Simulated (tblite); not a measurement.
Computed with GFN2-xTB (tblite): harmonic, unscaled wavenumbers at the GFN2-xTB geometry, gas phase. This tight-binding method is rough: wavenumbers can miss measured ones by several per cent, in bad cases by 10 to 20. Modes of hydrogen on silicon can be 10 to 20 % off. One conformer each. Thermal functions are those of the rigid rotor and harmonic oscillator, without mixing of conformers.

Problem. Order these by their zero-point energy, highest first (kcal/mol).
A. `C1C2(C1)[SiH2]CN2[SiH2]F`
B. `C(O[C@@H]1OC([C@H]1CO)=S)=O`
C. `F[SiH2]N(C[SiH3])C1C=C1`
D. `Fc1ccccc1-n1ncnc1F`
E. `C1=NN(c2ccccc2)CC1`

Solution. E (106.2), A (80.3), C (77.0), D (75.4), B (68.3).

```json
{"SMILES": "C1=NN(c2ccccc2)CC1", "atoms": "21", "mass (u)": "146.08", "symmetry number": "1", "modes under 300 cm⁻¹": "5", "ZPE (kcal/mol)": "106.2", "S translation (cal/(mol K))": "40.9", "S rotation": "29.8", "S vibration": "23.7", "S": "94.4", "Cp": "37.7"}
{"SMILES": "F[SiH2]N1C[SiH2]C12CC2", "atoms": "18", "mass (u)": "147.03", "symmetry number": "1", "modes under 300 cm⁻¹": "6", "ZPE (kcal/mol)": "80.3", "S translation (cal/(mol K))": "40.9", "S rotation": "29.5", "S vibration": "29.3", "S": "99.7", "Cp": "40.6"}
{"SMILES": "F[SiH2]N(C[SiH3])C1C=C1", "atoms": "18", "mass (u)": "147.03", "symmetry number": "1", "modes under 300 cm⁻¹": "8", "ZPE (kcal/mol)": "77.0", "S translation (cal/(mol K))": "40.9", "S rotation": "29.7", "S vibration": "35.0", "S": "105.7", "Cp": "43.1"}
{"SMILES": "Fc1ccccc1-n1ncnc1F", "atoms": "18", "mass (u)": "181.05", "symmetry number": "1", "modes under 300 cm⁻¹": "7", "ZPE (kcal/mol)": "75.4", "S translation (cal/(mol K))": "41.5", "S rotation": "30.7", "S vibration": "27.3", "S": "99.6", "Cp": "40.0"}
{"SMILES": "O=CO[C@@H]1OC(=S)[C@H]1CO", "atoms": "16", "mass (u)": "162.00", "symmetry number": "1", "modes under 300 cm⁻¹": "7", "ZPE (kcal/mol)": "68.3", "S translation (cal/(mol K))": "41.2", "S rotation": "30.4", "S vibration": "30.9", "S": "102.5", "Cp": "36.8"}
```

Entropies and Cp are for 298.15 K and 1 bar.

Timing: 4 of the runs behind this (GFN2-xTB harmonic vibrations; inputs of 16 to 18 atoms) took 0.61 to 0.8 s of wall time each, on one thread of Arm Neoverse V1. The hosts were shared with other jobs, which can slow a run.
